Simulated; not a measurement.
# Counterpoise correction, worked out

The pair of CO₂ (SMILES O=C=O, atoms 1–3) and GeH₄ (SMILES [GeH4], atoms 4–8), both closed shells, in one local arrangement (a lower one may exist), relaxed at PBE0-D4/def2-TZVP:

O1  (0.453, -0.962, -2.012)
C2  (-0.207, -0.094, -2.399)
O3  (-0.866, 0.773, -2.787)
Ge4  (0.127, 0.053, 1.442)
H5  (-0.141, 0.684, 2.815)
H6  (0.248, -1.468, 1.583)
H7  (1.425, 0.626, 0.858)
H8  (-1.041, 0.389, 0.501)
(Å)

Program: an electronic-structure code. Basis: def2-TZVPPD. Cores are frozen in the correlated methods. Filled d shells of the heavier atoms are correlated. The def2 sets are not built for correlating such inner shells, so the correlated values are less sure here.

CCSD(T) total energies in eV:

| system | geometry | basis functions | energy |
| --- | --- | --- | --- |
| pair | pair | all | -61669.93699 |
| CO₂ | as in the pair | all (partner as ghosts) | -5124.92238 |
| GeH₄ | as in the pair | all (partner as ghosts) | -56544.97873 |
| CO₂ | as in the pair | its own | -5124.91565 |
| GeH₄ | as in the pair | its own | -56544.96212 |
| CO₂ | free (PBE0-D4 minimum) | its own | -5124.91564 |
| GeH₄ | free (PBE0-D4 minimum) | its own | -56544.96259 |

Problem. Work out the interaction energy with and without the counterpoise correction, the superposition error, and the binding energy from the relaxed fragments.

Solution. Without correction: -61669.93699 − (-5124.91565) − (-56544.96212) = -0.05922 eV.
With correction (each fragment in the whole basis): -61669.93699 − (-5124.92238) − (-56544.97873) = -0.03588 eV = -0.83 kcal/mol.
The superposition error is the difference, 0.02334 eV, 39 % of the uncorrected value: each fragment borrows its partner's functions.
Deformation from the free shapes: -0.00001 eV for CO₂ and 0.00047 eV for GeH₄.
Binding energy from relaxed fragments: -0.03588 + (-0.00001) + 0.00047 = -0.03542 eV = -0.82 kcal/mol (electronic, without zero-point energy; negative means bound). For comparison, the corrected interaction energy by CCSD(T) at an estimated basis limit (MP2 extrapolated from triple and quadruple zeta, plus CCSD(T) − MP2 in triple zeta) is -0.045 eV; triple zeta with the correction binds less.

T1 diagnostic: at most 0.019.

For scale, one of the runs: CCSD(T)/def2-TZVPPD, 239 basis functions, launched by `dft run in.yaml --threads 4 --pin off --events-out ev --progress --plain --max-ram 9574MiB`. The run took 2.6 min on 4 CPU threads of an Arm Neoverse V1 (shared host), with 4.7 GiB of host memory at its peak.
